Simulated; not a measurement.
Relaxation of fac-VBr3(py)3 (C₁₅H₁₅Br₃N₃V) with UKS PBE-D4/def2-SVP.

```sh
$ dft run in.yaml --threads 2 --pin off --events-out ev --progress --plain --max-ram 32768MiB --backend cuda --devices 0, --max-vram 18GiB
```

```yaml
crystal:
  periodic: [false, false, false]
  atoms:
    - {symbol: V, position_ang: [0.866320, 1.109310, 1.211700]}
    - {symbol: Br, position_ang: [0.480680, 0.692760, 3.507030]}
    - {symbol: N, position_ang: [0.818150, 0.987540, -0.728230]}
    - {symbol: C, position_ang: [0.045600, 0.136190, -1.415420]}
    - {symbol: C, position_ang: [-0.009160, 0.098190, -2.793460]}
    - {symbol: C, position_ang: [0.770010, 0.982670, -3.527570]}
    - {symbol: C, position_ang: [1.579020, 1.863730, -2.822450]}
    - {symbol: C, position_ang: [1.574830, 1.832220, -1.442060]}
    - {symbol: H, position_ang: [-0.554210, -0.555030, -0.834370]}
    - {symbol: H, position_ang: [-0.654310, -0.615750, -3.281380]}
    - {symbol: H, position_ang: [0.749040, 0.981620, -4.605570]}
    - {symbol: H, position_ang: [2.211490, 2.571570, -3.333630]}
    - {symbol: H, position_ang: [2.208370, 2.513500, -0.888550]}
    - {symbol: Br, position_ang: [3.259160, 1.043870, 1.389470]}
    - {symbol: N, position_ang: [-1.326850, 1.190360, 0.913370]}
    - {symbol: C, position_ang: [-2.173450, 0.366120, 1.522810]}
    - {symbol: C, position_ang: [-3.543700, 0.404890, 1.330500]}
    - {symbol: C, position_ang: [-4.072720, 1.347950, 0.463600]}
    - {symbol: C, position_ang: [-3.193970, 2.209350, -0.173480]}
    - {symbol: C, position_ang: [-1.838270, 2.094130, 0.079830]}
    - {symbol: H, position_ang: [-1.746070, -0.349920, 2.211300]}
    - {symbol: H, position_ang: [-4.178960, -0.287100, 1.860140]}
    - {symbol: H, position_ang: [-5.136670, 1.414020, 0.295140]}
    - {symbol: H, position_ang: [-3.548040, 2.969350, -0.851610]}
    - {symbol: H, position_ang: [-1.144900, 2.774630, -0.397800]}
    - {symbol: Br, position_ang: [0.835060, 3.490650, 1.446650]}
    - {symbol: N, position_ang: [1.103600, -1.329640, 0.966190]}
    - {symbol: C, position_ang: [2.042210, -1.753490, 0.124960]}
    - {symbol: C, position_ang: [2.509930, -3.056590, 0.102460]}
    - {symbol: C, position_ang: [1.983450, -3.971240, 0.999830]}
    - {symbol: C, position_ang: [1.002940, -3.536390, 1.875400]}
    - {symbol: C, position_ang: [0.599310, -2.211920, 1.820380]}
    - {symbol: H, position_ang: [2.457360, -1.023720, -0.558520]}
    - {symbol: H, position_ang: [3.280780, -3.338240, -0.597010]}
    - {symbol: H, position_ang: [2.332640, -4.992660, 1.019820]}
    - {symbol: H, position_ang: [0.561310, -4.202920, 2.598930]}
    - {symbol: H, position_ang: [-0.149970, -1.850000, 2.511590]}
basis:
  gaussian: {orbitals: def2-SVP, fitting: {mean_field: def2-universal-jkfit}}
magnetization: {spin_polarized: true, initial_magnetization: 2}
hamiltonian: {xc: pbe, dispersion: d4}
scf: {lower_state_search: "off"}
output: {orbitals: {seedname: orbitals}}
relax: {f_tol: 0.03, max_steps: 70}
```

Hardware: 2 threads of AMD EPYC 7R13 on a shared host and a share (18 GiB) of an NVIDIA H100 80GB HBM3. Wall time 62 s.

Positions (Å) and forces (eV/Å) at steps 1, 2, 3, 4, 5, 6, 7 of 10:

```xyz
37
step=1 energy=-255997.0663 eV
V     0.866    1.109    1.212    0.134   -0.241    1.473
Br    0.481    0.693    3.507   -0.384   -0.421    0.773
N     0.818    0.988   -0.728   -0.073   -0.162   -0.849
C     0.046    0.136   -1.415   -0.566   -0.644   -0.191
C    -0.009    0.098   -2.793    0.012    0.008   -0.075
C     0.770    0.983   -3.528    0.021    0.019   -0.026
C     1.579    1.864   -2.822   -0.099   -0.101   -0.133
C     1.575    1.832   -1.442    0.696    0.716   -0.281
H    -0.554   -0.555   -0.834   -0.272   -0.288    0.327
H    -0.654   -0.616   -3.281   -0.455   -0.504   -0.291
H     0.749    0.982   -4.606   -0.012    0.003   -0.789
H     2.211    2.572   -3.334    0.463    0.519   -0.311
H     2.208    2.514   -0.889    0.297    0.328    0.428
Br    3.259    1.044    1.389    0.525   -0.051   -0.150
N    -1.327    1.190    0.913    0.895   -0.047    0.269
C    -2.173    0.366    1.523   -0.234   -0.488    0.321
C    -3.544    0.405    1.331   -0.086   -0.003   -0.014
C    -4.073    1.348    0.464   -0.051    0.012   -0.006
C    -3.194    2.209   -0.173   -0.073   -0.008    0.003
C    -1.838    2.094    0.080   -0.076    0.485   -0.460
H    -1.746   -0.350    2.211    0.344   -0.386    0.452
H    -4.179   -0.287    1.860   -0.419   -0.508    0.385
H    -5.137    1.414    0.295   -0.759    0.043   -0.121
H    -3.548    2.969   -0.852   -0.217    0.544   -0.489
H    -1.145    2.775   -0.398    0.497    0.370   -0.195
Br    0.835    3.491    1.447   -0.093    0.464   -0.191
N     1.104   -1.330    0.966   -0.268    1.196    0.160
C     2.042   -1.753    0.125    0.309    0.052   -0.455
C     2.510   -3.057    0.102    0.016   -0.064   -0.039
C     1.983   -3.971    1.000    0.037   -0.064    0.005
C     1.003   -3.536    1.875   -0.019   -0.082    0.007
C     0.599   -2.212    1.820   -0.362   -0.157    0.293
H     2.457   -1.024   -0.559    0.247    0.484   -0.332
H     3.281   -3.338   -0.597    0.542   -0.174   -0.512
H     2.333   -4.993    1.020    0.245   -0.719    0.016
H     0.561   -4.203    2.599   -0.336   -0.455    0.519
H    -0.150   -1.850    2.512   -0.425    0.327    0.480
37
step=2 energy=-255997.5331 eV
V     0.890    1.093    1.269    0.020   -0.283    0.812
Br    0.372    0.555    3.592    0.029    0.070    0.094
N     0.829    0.981   -0.742   -0.012   -0.049   -0.752
C     0.042    0.123   -1.433   -0.145   -0.153    0.042
C    -0.012    0.090   -2.821    0.027    0.028   -0.127
C     0.775    0.983   -3.557    0.025    0.024    0.064
C     1.592    1.872   -2.849   -0.077   -0.104   -0.165
C     1.597    1.840   -1.458    0.217    0.246   -0.044
H    -0.567   -0.567   -0.841   -0.062   -0.070    0.125
H    -0.669   -0.632   -3.312   -0.136   -0.147   -0.097
H     0.751    0.985   -4.650   -0.001    0.004   -0.246
H     2.231    2.593   -3.364    0.140    0.158   -0.103
H     2.228    2.527   -0.887    0.067    0.050    0.174
Br    3.336    1.019    1.334   -0.006    0.081    0.029
N    -1.319    1.194    0.944    0.296   -0.058    0.079
C    -2.175    0.352    1.546   -0.178   -0.185    0.138
C    -3.554    0.392    1.341   -0.062    0.027   -0.045
C    -4.082    1.346    0.466   -0.004   -0.018    0.001
C    -3.193    2.214   -0.173   -0.031   -0.037    0.024
C    -1.828    2.102    0.091   -0.094    0.210   -0.182
H    -1.741   -0.361    2.253    0.114   -0.083    0.117
H    -4.199   -0.312    1.872   -0.121   -0.157    0.112
H    -5.159    1.412    0.289   -0.217    0.012   -0.033
H    -3.548    2.983   -0.865   -0.050    0.153   -0.139
H    -1.119    2.792   -0.379    0.178    0.069   -0.001
Br    0.805    3.530    1.370    0.089    0.000    0.035
N     1.120   -1.295    0.998   -0.129    0.524    0.075
C     2.048   -1.728    0.127    0.232   -0.016   -0.171
C     2.507   -3.047    0.094   -0.031    0.000    0.000
C     1.977   -3.969    0.999   -0.025   -0.032   -0.014
C     0.987   -3.532    1.882    0.006   -0.012   -0.043
C     0.590   -2.193    1.840   -0.102   -0.164    0.194
H     2.482   -0.982   -0.547    0.049    0.149   -0.050
H     3.287   -3.332   -0.618    0.137   -0.034   -0.157
H     2.330   -5.005    1.017    0.065   -0.194    0.006
H     0.538   -4.209    2.613   -0.117   -0.120    0.141
H    -0.146   -1.816    2.559   -0.088    0.111    0.109
37
step=3 energy=-255997.6504 eV
V     0.903    1.070    1.299    0.004   -0.242    0.411
Br    0.401    0.592    3.654   -0.004    0.073   -0.082
N     0.847    0.975   -0.797    0.007    0.035   -0.420
C     0.046    0.120   -1.489    0.076    0.056    0.100
C    -0.007    0.089   -2.882   -0.005    0.007   -0.072
C     0.791    0.980   -3.619    0.006    0.004    0.062
C     1.621    1.863   -2.910   -0.022   -0.022   -0.059
C     1.628    1.834   -1.513   -0.027   -0.048    0.049
H    -0.569   -0.563   -0.887    0.014    0.012    0.021
H    -0.677   -0.630   -3.377    0.024    0.023   -0.002
H     0.767    0.983   -4.720    0.005    0.002    0.025
H     2.269    2.585   -3.429   -0.014   -0.024    0.000
H     2.269    2.509   -0.927   -0.036   -0.029    0.052
Br    3.355    1.067    1.368   -0.008    0.011   -0.013
N    -1.335    1.153    0.982    0.061   -0.001   -0.041
C    -2.207    0.309    1.577   -0.022    0.014    0.048
C    -3.589    0.356    1.353    0.005    0.004   -0.010
C    -4.103    1.319    0.472    0.017   -0.002   -0.006
C    -3.201    2.192   -0.153   -0.003   -0.021    0.018
C    -1.834    2.075    0.126   -0.054    0.057   -0.006
H    -1.777   -0.402    2.298    0.027    0.016   -0.015
H    -4.246   -0.352    1.879    0.019    0.018   -0.013
H    -5.186    1.394    0.285    0.038   -0.012   -0.002
H    -3.546    2.972   -0.849    0.016   -0.024    0.030
H    -1.108    2.773   -0.320    0.028   -0.045    0.053
Br    0.880    3.515    1.407   -0.091   -0.044   -0.076
N     1.160   -1.242    1.080   -0.079    0.155   -0.057
C     2.076   -1.674    0.184    0.142   -0.152   -0.099
C     2.485   -3.014    0.093   -0.051    0.080    0.056
C     1.927   -3.957    0.969   -0.013    0.004   -0.035
C     0.953   -3.520    1.877    0.001    0.094   -0.027
C     0.601   -2.160    1.895    0.002   -0.153    0.094
H     2.537   -0.908   -0.459   -0.040   -0.035    0.074
H     3.251   -3.300   -0.644   -0.032    0.038    0.030
H     2.254   -5.010    0.951   -0.045    0.068   -0.022
H     0.477   -4.215    2.587    0.013    0.057   -0.029
H    -0.114   -1.778    2.641    0.041    0.022   -0.038
37
step=4 energy=-255997.6759 eV
V     0.901    1.040    1.322   -0.049   -0.086    0.085
Br    0.389    0.619    3.678    0.046    0.048   -0.022
N     0.853    0.966   -0.820    0.024    0.031   -0.201
C     0.058    0.107   -1.512    0.063    0.105    0.078
C     0.009    0.076   -2.907   -0.011   -0.015   -0.030
C     0.812    0.966   -3.640    0.006   -0.007    0.049
C     1.639    1.850   -2.929    0.013    0.012   -0.009
C     1.638    1.824   -1.530   -0.091   -0.074    0.067
H    -0.557   -0.575   -0.907    0.013    0.019   -0.013
H    -0.658   -0.645   -3.406    0.036    0.042    0.010
H     0.794    0.968   -4.742    0.003    0.003    0.054
H     2.292    2.569   -3.447   -0.033   -0.040    0.013
H     2.270    2.499   -0.933   -0.031   -0.032    0.001
Br    3.353    1.065    1.383    0.014    0.046    0.005
N    -1.318    1.133    1.013   -0.030   -0.016   -0.041
C    -2.191    0.289    1.608   -0.016   -0.013   -0.037
C    -3.572    0.327    1.371    0.026   -0.003    0.011
C    -4.084    1.285    0.483    0.012    0.012    0.001
C    -3.183    2.170   -0.128    0.003   -0.027    0.029
C    -1.817    2.063    0.162   -0.076   -0.015   -0.062
H    -1.757   -0.421    2.330   -0.028    0.038   -0.035
H    -4.230   -0.387    1.890    0.033    0.038   -0.023
H    -5.166    1.346    0.279    0.063   -0.008    0.011
H    -3.527    2.952   -0.823    0.019   -0.038    0.039
H    -1.086    2.765   -0.269   -0.027   -0.057    0.033
Br    0.831    3.484    1.381    0.051    0.088   -0.011
N     1.149   -1.197    1.080    0.022    0.011    0.077
C     2.069   -1.634    0.187    0.107   -0.143   -0.078
C     2.456   -2.978    0.084   -0.074    0.056    0.026
C     1.872   -3.924    0.941    0.013    0.009   -0.002
C     0.914   -3.479    1.863   -0.015    0.079   -0.030
C     0.585   -2.114    1.898   -0.021   -0.160    0.027
H     2.551   -0.864   -0.435   -0.051   -0.061    0.048
H     3.224   -3.266   -0.651   -0.044    0.031    0.035
H     2.171   -4.986    0.902   -0.038    0.092   -0.010
H     0.431   -4.172    2.570    0.019    0.057   -0.041
H    -0.114   -1.722    2.654    0.050   -0.023   -0.052
37
step=5 energy=-255997.6875 eV
V     0.913    1.048    1.337   -0.015   -0.015   -0.047
Br    0.415    0.662    3.697    0.009    0.021   -0.033
N     0.857    0.980   -0.823    0.046   -0.003   -0.045
C     0.062    0.123   -1.510    0.046    0.038    0.033
C     0.015    0.085   -2.906   -0.011   -0.017   -0.003
C     0.824    0.968   -3.638    0.000    0.002    0.028
C     1.650    1.854   -2.930    0.021    0.017    0.002
C     1.644    1.834   -1.531   -0.040   -0.043    0.041
H    -0.556   -0.555   -0.903    0.009    0.008   -0.024
H    -0.651   -0.636   -3.404    0.017    0.024    0.003
H     0.810    0.965   -4.740    0.005    0.002    0.026
H     2.307    2.567   -3.451   -0.019   -0.017    0.006
H     2.273    2.509   -0.931   -0.009   -0.010   -0.009
Br    3.367    1.101    1.394   -0.012   -0.014   -0.017
N    -1.302    1.105    0.998   -0.035    0.019    0.049
C    -2.168    0.262    1.605    0.004    0.014   -0.009
C    -3.550    0.295    1.377    0.022   -0.014    0.010
C    -4.072    1.246    0.489    0.007   -0.002    0.000
C    -3.179    2.131   -0.132    0.009   -0.021    0.002
C    -1.811    2.027    0.146   -0.030    0.011    0.001
H    -1.728   -0.438    2.330   -0.030    0.017   -0.024
H    -4.203   -0.415    1.908    0.018    0.014   -0.016
H    -5.154    1.302    0.291    0.030    0.001    0.013
H    -3.530    2.911   -0.824    0.008   -0.021    0.013
H    -1.083    2.729   -0.289   -0.015   -0.019    0.009
Br    0.850    3.499    1.367   -0.034    0.048   -0.024
N     1.156   -1.174    1.102    0.016   -0.026    0.021
C     2.060   -1.621    0.196    0.045   -0.058   -0.004
C     2.417   -2.969    0.074   -0.033    0.026    0.019
C     1.819   -3.913    0.922   -0.020   -0.014   -0.018
C     0.876   -3.459    1.855   -0.004    0.042   -0.015
C     0.577   -2.090    1.910    0.026   -0.070    0.023
H     2.552   -0.854   -0.419   -0.015   -0.013    0.018
H     3.175   -3.262   -0.667   -0.024    0.011    0.006
H     2.089   -4.980    0.863   -0.015    0.059    0.004
H     0.385   -4.148    2.558   -0.002    0.018   -0.020
H    -0.105   -1.691    2.677    0.023   -0.016   -0.021
37
step=6 energy=-255997.6952 eV
V     0.919    1.063    1.337    0.016    0.032   -0.060
Br    0.432    0.706    3.698    0.001    0.006    0.006
N     0.873    0.989   -0.827   -0.004   -0.028    0.076
C     0.081    0.130   -1.512   -0.003   -0.012    0.002
C     0.036    0.089   -2.907   -0.009   -0.012    0.009
C     0.847    0.972   -3.638    0.001    0.005    0.003
C     1.669    1.859   -2.931    0.013    0.014    0.011
C     1.658    1.842   -1.531    0.020    0.015   -0.001
H    -0.537   -0.547   -0.905   -0.005   -0.008   -0.010
H    -0.629   -0.630   -3.407   -0.002   -0.004   -0.006
H     0.835    0.966   -4.738    0.004    0.003   -0.011
H     2.325    2.571   -3.452    0.007    0.008   -0.003
H     2.283    2.518   -0.930    0.009    0.011   -0.009
Br    3.372    1.122    1.382   -0.005    0.005   -0.005
N    -1.298    1.102    1.004   -0.002   -0.006    0.019
C    -2.153    0.253    1.616    0.013    0.020    0.004
C    -3.534    0.268    1.392    0.007   -0.006    0.010
C    -4.068    1.207    0.499    0.001   -0.008   -0.002
C    -3.186    2.096   -0.132   -0.001   -0.003    0.000
C    -1.818    2.010    0.144    0.009    0.000    0.013
H    -1.705   -0.436    2.346   -0.010   -0.008    0.000
H    -4.177   -0.444    1.929   -0.002   -0.009    0.002
H    -5.150    1.253    0.306   -0.009   -0.001    0.001
H    -3.547    2.865   -0.829   -0.005    0.003   -0.010
H    -1.098    2.714   -0.298    0.005    0.014   -0.010
Br    0.838    3.522    1.338   -0.026   -0.003   -0.020
N     1.170   -1.158    1.126   -0.009   -0.041   -0.031
C     2.057   -1.614    0.207   -0.019   -0.018    0.025
C     2.377   -2.967    0.061   -0.003    0.011    0.009
C     1.763   -3.909    0.899   -0.018   -0.016   -0.003
C     0.843   -3.445    1.848    0.006    0.017   -0.003
C     0.579   -2.072    1.928    0.034   -0.005   -0.002
H     2.559   -0.851   -0.402    0.015    0.020   -0.004
H     3.119   -3.267   -0.692    0.001   -0.002   -0.013
H     2.007   -4.980    0.821   -0.014    0.019   -0.004
H     0.340   -4.131    2.544   -0.014   -0.011    0.008
H    -0.083   -1.668    2.708   -0.003    0.000    0.008
37
step=7 energy=-255997.7000 eV
V     0.930    1.086    1.334    0.028    0.071   -0.048
Br    0.458    0.763    3.700   -0.002   -0.007    0.022
N     0.894    0.998   -0.826   -0.036   -0.034    0.117
C     0.109    0.135   -1.511   -0.034   -0.033   -0.030
C     0.069    0.091   -2.907    0.004    0.005    0.017
C     0.878    0.977   -3.634    0.003    0.000   -0.020
C     1.695    1.870   -2.926   -0.002    0.001    0.016
C     1.677    1.854   -1.526    0.046    0.049   -0.045
H    -0.509   -0.544   -0.907   -0.009   -0.008   -0.001
H    -0.590   -0.630   -3.409   -0.009   -0.014   -0.005
H     0.872    0.970   -4.734    0.002    0.003   -0.020
H     2.348    2.584   -3.447    0.016    0.017   -0.002
H     2.295    2.534   -0.922    0.013    0.012   -0.015
Br    3.382    1.165    1.368   -0.016   -0.022   -0.001
N    -1.288    1.100    1.011   -0.007   -0.015   -0.006
C    -2.129    0.245    1.636    0.013    0.014   -0.009
C    -3.510    0.234    1.414   -0.003    0.006   -0.004
C    -4.061    1.153    0.511    0.003   -0.006    0.007
C    -3.196    2.047   -0.134    0.001    0.002   -0.003
C    -1.825    1.988    0.141    0.027   -0.021    0.024
H    -1.670   -0.431    2.370   -0.002   -0.005    0.011
H    -4.140   -0.483    1.960   -0.006   -0.009    0.010
H    -5.144    1.179    0.322   -0.016   -0.005   -0.006
H    -3.570    2.800   -0.841   -0.005    0.005   -0.006
H    -1.117    2.697   -0.311    0.005    0.020   -0.014
Br    0.819    3.549    1.292   -0.016   -0.035    0.004
N     1.180   -1.137    1.144    0.025   -0.064   -0.037
C     2.044   -1.607    0.209   -0.030   -0.007    0.060
C     2.319   -2.968    0.039    0.002    0.029   -0.015
C     1.684   -3.904    0.867   -0.021    0.004    0.024
C     0.799   -3.425    1.842    0.004    0.020   -0.009
C     0.581   -2.045    1.949    0.020   -0.003   -0.024
H     2.562   -0.849   -0.390    0.021    0.019   -0.016
H     3.039   -3.279   -0.731    0.001    0.002   -0.001
H     1.888   -4.982    0.765   -0.018    0.029    0.000
H     0.285   -4.105    2.536   -0.008   -0.014    0.017
H    -0.055   -1.630    2.745    0.004   -0.007    0.008
```

Single mean-field runs in def2-SVP are fitted with def2-universal-jkfit.
